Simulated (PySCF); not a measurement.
NICS in rings of unrelated molecules.

NICS is the negative of the GIAO shielding at a point without a nucleus: at the ring centre (0) and 1 Å above and below it (1); zz is the component along the ring normal. Level: GIAO PBE0/pcSseg-1 (PySCF, non-relativistic, gas phase) on the GFN2-xTB geometries, one conformer each. Atom numbers follow the mapped SMILES.

Question: Order these rings by mean NICS(1)zz, lowest (most negative) first (ppm).
A. ring C3–C4–C5–C6–C7 in `[OH:1][CH2:2][C@@:3]12[CH:4]=[CH:5][CH2:6][C@@H:7]1[CH2:8]2`
B. ring C2–C3–C4–C5–C6–O7 in `[Cl:1][C:2]1=[CH:3][CH2:4][CH2:5][CH2:6][O:7]1`
C. ring C3–C4–C5–C6–C7–C8 in `[CH3:1][O:2][C:3]1=[CH:4][CH2:5][CH2:6][CH:7]=[CH:8]1`
D. ring N4–C5–C6–N9–N10 in `[CH3:1][CH2:2][CH2:3][n:4]1[cH:5][c:6]([CH2:7][CH3:8])[n:9][n:10]1`
E. ring C2–C3–C4–C5–C7–P8 in `[F:1][c:2]1[cH:3][cH:4][c:5]([Cl:6])[cH:7][p:8]1`
F. ring C2–N3–N4–N6–C7 in `[CH3:1][c:2]1[n:3][n:4]([CH3:5])[n:6][c:7]1[CH:8]([CH3:9])[CH3:10]`
G. ring N4–C5–N7–N8–C9 in `[CH3:1][CH2:2][CH2:3][n:4]1[c:5]([CH3:6])[n:7][n:8][c:9]1[CH3:10]`

Answer: D (-32.0), F (-30.2), G (-27.3), E (-24.6), A (-2.9), B (0.9), C (3.2).

| SMILES | ring | NICS(0) | NICS(1) | NICS(1)zz | HOMA | rms pucker (Å) | ring atoms with four or more neighbours |
| --- | --- | --- | --- | --- | --- | --- | --- |
| CCCn1cc(CC)nn1 | 5-membered ring with 3 N; formal bonds all aromatic | -12.3 | -12.8 | -32.0 | 0.96 | 0.00 | 0 |
| Cc1nn(C)nc1C(C)C | 5-membered ring with 3 N; formal bonds all aromatic | -12.2 | -12.8 | -30.2 | 0.98 | 0.00 | 0 |
| CCCn1c(C)nnc1C | 5-membered ring with 3 N; formal bonds all aromatic | -10.5 | -10.8 | -27.3 | 0.87 | 0.00 | 0 |
| Fc1ccc(Cl)cp1 | 6-membered ring with P; formal bonds all aromatic | -9.1 | -10.4 | -24.6 | 0.93 | 0.00 | 0 |
| OC[C@@]12C=CC[C@@H]1C2 | 5-membered carbocycle; formal bonds 1 double, 4 single | -5.5 | -4.2 | -2.9 | – | 0.01 | 3 |
| ClC1=CCCCO1 | 6-membered ring with O; formal bonds 1 double, 5 single | -2.3 | -2.1 | 0.9 | – | 0.20 | 3 |
| COC1=CCCC=C1 | 6-membered carbocycle; formal bonds 2 double, 4 single | 0.6 | -1.5 | 3.2 | – | 0.16 | 2 |

NICS(0) gives the same order. The isotropic NICS(1) ties some rings at the printed digit and otherwise keeps the order. Over the 4 rings with a HOMA value its correlation coefficient with NICS(1)zz is -0.53. HOMA uses Krygowski's 1993 parameters; it is left out where a ring has a four-coordinate atom, a triple bond, no multiple bond or a kind of bond without parameters. NICS(1) and NICS(1)zz are means over the two faces.

Run times: 7 timed runs behind this (PBE0/pcSseg-1 NMR shielding; inputs of 11 to 23 atoms) took 22 s to 2.5 min of wall time each (median 51 s), on one thread of various Arm Neoverse and Intel Xeon processors (where recorded). Some hosts were shared with other jobs, which can slow a run.
